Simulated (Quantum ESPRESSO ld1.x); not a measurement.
The numbers below are computed, except where a source is named.
Ra32+, 56 electrons, occupied as [Kr] 4d10 4f10. Level of theory: Dirac Kohn-Sham, revPBE, spin-unpolarised, spherical densities, point nucleus; open shells are shared between the two j in proportion to 2j + 1 (ld1.x of Quantum ESPRESSO 7.5).

Radial electron density D(r) = 4 pi r^2 rho(r):

r (bohr)  D(r) (e/bohr)
0.001181          22.92
0.001501          31.28
0.001924          42.43
0.002446          55.86
0.003109          71.75
0.003985          89.91
0.005065          107.5
0.006439          122.4
0.008252          131.7
0.01049           132.6
0.01344           126.1
0.01709           118.4
0.02172           118.6
0.02784           133.6
0.03539           156.2
0.04499           167.9
0.05765           155.3
0.07329           136.2
0.09317           140.3
0.1194            158.7
0.1518            143.9
0.1929            102.3
0.2473            90.81
0.3143            101.8
0.3996            80.26
0.512             34.80
0.6509            8.135
0.8275           0.9287
1.06            0.03981

D(r) has 4 maxima, at r = 0.00953, 0.0450, 0.125, 0.314 bohr, and minima at 0.0193, 0.0800, 0.230 bohr, inside which lie 2.05, 11.01, 30.27 electrons.

Run time: the run behind this needed 0.83 s (wall time) on one thread (processor not recorded).
